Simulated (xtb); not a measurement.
Input for xtb:
```
$ xtb mol.xyz --gfn 0 --chrg 1 --etemp 10000 --json

# file mol.xyz
4

C     -0.58595132     0.05091825    -0.00330307
F      0.63592722    -0.05526108     0.00358479
H     -1.18862385    -0.87973611    -0.00226358
H     -1.01901322     1.07157633    -0.01018111
```

Question: Give the partial charges in atom order at the level GFN0-xTB (xtb).

Answer: C1 0.45, F2 -0.08, H3 0.31, H4 0.31

Question: Predict the total energy (a free energy at this electronic temperature) from GFN0-xTB.

Answer: -5.2508 Eh

Question: Estimate the HOMO-LUMO gap that GFN0-xTB returns for this input.

Answer: 2.82 eV
